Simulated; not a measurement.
Program: an electronic-structure code. Geometries: PBE0-D4/def2-TZVP. ΔE: electronic, gas phase. CCSD(T)/CBS adds triple-zeta CCSD(T) − MP2 to the extrapolated MP2 energy (def2 sets, frozen cores). Functionals use def2-TZVPP. B3LYP here is the variant with VWN-RPA as its local correlation; programs differ in this. Each species was taken in one conformer, which may not be the lowest.

`C=CNCC` + `O[Si](Cl)(Cl)Cl` → `C=CO[Si](Cl)(Cl)Cl` + `CCN`  (substitution at a C–N bond)

Task: Is it downhill or uphill in electronic energy at CCSD(T)/CBS, and by how much? (Best estimate.)

Result: The calculation gave: Uphill: ΔE = +36.2 kJ/mol.

Task: What do these levels give: B3LYP-D4, B2PLYP, PBE0, B3LYP, MP2/def2-QZVPP, CCSD/CBS(def2)? (Best estimate.)

Result: the program gave: B3LYP-D4 35.8, B2PLYP 39.7, PBE0 44.1, B3LYP 41.1, MP2/def2-QZVPP 40.6, CCSD/CBS(def2) 36.1 kJ/mol.

Largest T1 diagnostic among the species: 0.011.

The D4 term adds −5.3 kJ/mol with B3LYP and −3.1 kJ/mol with PBE0; it sums over pairs of atoms, weighted by their polarisabilities, and B3LYP, whose exchange is more repulsive, gets the larger term.

Wall-clock times of runs on species here: PBE0-D4/def2-TZVP vibrational analysis (2 runs), 47 s to 2.7 min each. They ran on 2 threads (processor not recorded). Development build of the program.
